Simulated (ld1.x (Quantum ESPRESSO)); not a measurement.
# Np (Z = 93): one change to a TM semilocal potential, before and after

* Element: Np (Z = 93)
* Generator: ld1.x (Quantum ESPRESSO) 7.5
* Type: norm-conserving Troullier–Martins (semilocal form)
* Functional: Wu–Cohen
* Relativity: scalar-relativistic
* Frozen core: [Xe] 4f14 5d10 6s2
* Valence charge: 13
* Reference configuration: 5f4 6p6 6d1 7s2 7p0
* Partial waves: 7s (bound): rc 3.10 bohr; 6p (bound): rc 1.80 bohr; 6d (bound): rc 3.35 bohr; 5f (bound): rc 1.80 bohr
* Local potential: the f channel
* Core correction: none

Change: wave 7s (bound): rc 3.10 bohr becomes 7s (bound): rc 2.24 bohr.

Cutoffs: the cutoffs (Ry, on a coarse ladder) from which the occupation-weighted sum of valence levels, in a spherical-Bessel basis at the reference potential, stays within 10 and 1 mRy of its value at 400 Ry; they do not see the model core or the augmentation charge, which bear on the density cutoff. Errors are all-electron minus pseudo energies relative to the spin-unpolarised reference configuration.

How do hardness, ghosts and transferability respond?

The potential gets neither clearly harder nor softer (90 Ry and 100 Ry → 90 Ry and 100 Ry); a bound ghost appears in s, which as a rule spoils a file; of the 7 tests that both files solve, the error grows in 7 and shrinks in 0 by more than 15 % and 0.3 meV (median size 13.0 → 54.1 meV). That the errors move this way runs against the usual rule that smaller radii transfer better. A semilocal file is local in each channel, so a ghost entry of none says nothing of the separable form that plane-wave codes build from it.

```csv
quantity,base,changed
"cutoff, loose",90 Ry,90 Ry
"cutoff, tight",100 Ry,100 Ry
loose cutoff by channel (10 mRy a level),"s 6 Ry, p 25 Ry, d 8 Ry, f 80 Ry","s 12 Ry, p 25 Ry, d 8 Ry, f 80 Ry"
bound ghosts,none,s
"error for 5f4 6p6 6d1 7s1 7p0, meV [ΔE 6.85 eV]",-7.4,+49
"error for 5f4 6p6 6d1 7s0 7p0, meV [ΔE 19.04 eV]",-32,+72
"error for 5f4 6p6 6d0 7s0 7p0, meV [ΔE 37.36 eV]",-13,+93
"error for 5f5 6p6 6d0 7s2 7p0, meV [ΔE -0.95 eV]",-87,+231
"error for 5f4 6p6 6d2 7s1 7p0, meV [ΔE 2.12 eV]",-8.0,+51
"error for 5f4 6p6 6d2 7s0 7p0, meV [ΔE 8.47 eV]",-34,+54
"error for 5f4 6p6 6d1 7s1.5 7p0, meV [ΔE 2.79 eV]",-2.4,+12
s: phases at 3.66 bohr within 0.05 rad from the reference energy up to (Ry; the scan ends near 5),n/a,n/a
p: phases at 3.66 bohr within 0.05 rad from the reference energy up to (Ry; the scan ends near 5),3.6,3.6
d: phases at 3.66 bohr within 0.05 rad from the reference energy up to (Ry; the scan ends near 5),1.4,1.4
f: phases at 3.66 bohr within 0.05 rad from the reference energy up to (Ry; the scan ends near 5),3.7,3.7
```

Changed file: These tests converged, but a pseudo level misses the all-electron one widely, so the file describes the atom poorly there or has found another state: 5f4 6p6 6d0 7s0 7p0: empty 7s by 2.7 eV (a node warning on the way). A true bound ghost makes a file unfit for plane-wave use even where its test errors are small: the radial tests pick states by their node count and pass the ghost by.

The phases are scanned on a grid, which can step over a narrow ghost, so a range of agreement may be shorter than given.

Of two timed runs behind this, the shorter needed 2.2 s of wall time and the longer 4.3 s, on one thread (processor not recorded).
